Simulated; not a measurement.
Cost and result for the atomization energy of `COB(N)S` (11 atoms, 10 bonds).

Z-matrix (Å, degrees):
```
C
O 1 1.403
H 1 1.095 2 111.6
H 1 1.095 2 111.6 3 122.3
H 1 1.091 2 107.7 3 -118.8
B 2 1.365 1 124.4 3 -61.4
S 6 1.841 2 125.1 1 0.1
N 6 1.403 2 117.6 1 -179.9
H 7 1.339 6 97.6 2 0.3
H 8 1.005 6 121.2 2 0.1
H 8 1.002 6 124.0 2 -179.9
```

Charge 0, multiplicity 1. All single points use the PBE0-D4/def2-TZVP geometry. It is one conformer, not always the lowest. Program: an electronic-structure code. All runs use 4 threads of an Arm Neoverse V1 on a shared host. Times are those of one run each, without the atoms' runs, and a repeat can differ threefold. Electronic energies, without spin–orbit coupling; frozen cores. CCSD(T)/CBS adds CCSD(T) − MP2 in def2-TZVPP to the MP2 limit, and its time is that of the two runs behind it. T1 = 0.012. B3LYP takes the VWN-RPA correlation (the form of Gaussian; ORCA's B3LYP/G). HSE06 is the plane-wave form, built on full-range PBE exchange.

CCSD(T)/CBS is a level of theory with its own doubt, some kJ/mol a heavy atom from the limit and from the frozen cores, so smaller differences don't rank the functionals.

```
                             level  functions  wall time  atomization (kcal/mol)  difference from CCSD(T)/CBS  per bond
            LDA (SPW92)/def2-TZVPP        250      1.3 s                  1166.1                        156.9      15.7
                BLYP-D4/def2-TZVPP        250      2.2 s                  1014.0                          4.8       0.5
   PBE-D4/def2-TZVPP (with forces)        250      2.5 s                  1035.3                         26.1       2.6
               HSE06-D4/def2-TZVPP        250      3.2 s                  1015.2                          6.0       0.6
 B3LYP-D4/def2-TZVPP (with forces)        250      4.4 s                  1013.6                          4.4       0.4
                  CCSD(T)/def2-SVP        104      4.8 s                   953.7                        -55.5      -5.5
r2SCAN-D4/def2-TZVPP (with forces)        250      4.8 s                  1014.6                          5.4       0.5
                 B2PLYP/def2-TZVPP        250      5.5 s                  1001.5                         -7.7      -0.8
                 B97M-V/def2-TZVPP        250      9.5 s                  1015.6                          6.4       0.6
  ωB97M-V/def2-TZVPP (with forces)        250       11 s                  1017.7                          8.5       0.8
                    MP2/def2-QZVPP        478       21 s                  1016.7                          7.5       0.8
                CCSD(T)/def2-TZVPP        250    2.5 min                   981.3                        -27.9      -2.8
                 CCSD(T)/CBS(def2)          –    2.9 min                  1009.2                          0.0       0.0
```

From BLYP to BHLYP (50 % exact exchange), in def2-TZVPP and without D4, the atomization energy moves by −27.1 kcal/mol: exact exchange takes away binding that semilocal exchange gives to molecules. In def2-TZVPP, CCSD(T) changes the Hartree–Fock value by +254.7 kcal/mol (the triples alone add +15.6 kcal/mol) and MP2 changes it by +273.7 kcal/mol; breaking electron pairs costs correlation energy, which Hartree–Fock lacks. At CCSD(T), def2-SVP lies −55.4 kcal/mol from the extrapolated value and def2-TZVPP −27.8 kcal/mol: correlation converges slowly with the basis, and small sets miss more of it in the bonded molecule than in its fragments.
